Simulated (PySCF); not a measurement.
Magnetic shielding above rings: a mixed set.

NICS = −σ at a ghost point: NICS(0) at the centroid of the ring atoms, NICS(1) 1 Å to either side along the normal of their mean plane, zz for the tensor component along that normal. Level: GIAO PBE0/pcSseg-1 (PySCF, non-relativistic, gas phase) on the GFN2-xTB geometries, one conformer each. Atom numbers follow the mapped SMILES.

Task: Order these rings by mean NICS(1)zz, lowest (most negative) first (ppm).
A. ring N6–C7–C8–C9–C10 in `[CH2:1]=[N:2][Si@@:3]([NH2:4])([PH2:5])[n:6]1[cH:7][cH:8][cH:9][cH:10]1`
B. ring C3–C7–C8–C9–C10 in `[N:1]#[C:2][C:3]1(/[CH:4]=[CH:5]/[SiH3:6])[CH:7]=[CH:8][CH:9]=[CH:10]1`
C. ring Si3–C4–C5–C6–C9–C10 in `[CH:1]#[C:2][Si@@H:3]1[CH2:4][CH:5]=[C:6]([C:7]#[N:8])[CH2:9][CH2:10]1`
D. ring N5–C6–C7–C8–C9 in `[PH2:1][SiH2:2]/[N:3]=[CH:4]\[n:5]1[cH:6][cH:7][cH:8][cH:9]1`
E. ring C4–C5–C6–S7–Si8 in `[CH:1]#[C:2][SiH2:3][C@H:4]1[CH2:5][CH2:6][S:7][SiH2:8]1`
F. ring C5–C6–C7–C8–N9–C10 in `[CH3:1][C:2]#[C:3][SiH2:4][c:5]1[cH:6][cH:7][cH:8][n:9][cH:10]1`

Result: A (-29.6), F (-28.3), D (-25.1), B (-7.5), E (-3.6), C (-0.9).

```tsv
SMILES	ring	NICS(0)	NICS(1)	NICS(1)zz	HOMA	rms pucker (Å)	ring atoms with four or more neighbours
C=N[Si@@](N)(P)n1cccc1	5-membered ring with N; formal bonds all aromatic	-12.7	-11.0	-29.6	0.85	0.00	0
CC#C[SiH2]c1cccnc1	6-membered ring with N; formal bonds all aromatic	-6.7	-11.2	-28.3	0.99	0.00	0
P[SiH2]/N=C\n1cccc1	5-membered ring with N; formal bonds all aromatic	-11.4	-10.0	-25.1	0.78	0.00	0
N#CC1(/C=C/[SiH3])C=CC=C1	5-membered carbocycle; formal bonds 2 double, 3 single	-1.8	-4.5	-7.5	–	0.00	1
C#C[SiH2][C@H]1CCS[SiH2]1	5-membered ring with S and Si; formal bonds all single	-7.5	-4.8	-3.6	–	0.20	4
C#C[Si@@H]1CC=C(C#N)CC1	6-membered ring with Si; formal bonds 1 double, 5 single	-2.5	-3.9	-0.9	–	0.29	4
```

NICS(0) gives another order. The isotropic NICS(1) gives another order. HOMA uses Krygowski's 1993 parameters; it is left out where a ring has a four-coordinate atom, a triple bond, no multiple bond or a kind of bond without parameters. NICS(1) and NICS(1)zz are means over the two faces.

Time and hardware: 6 timed runs behind this (PBE0/pcSseg-1 NMR shielding; inputs of 18 to 20 atoms) needed 38 s to 1.8 min of wall time each (median 83 s), on one thread of Arm Neoverse N1 or Arm Neoverse V1. The machines were shared, so the times are rough.
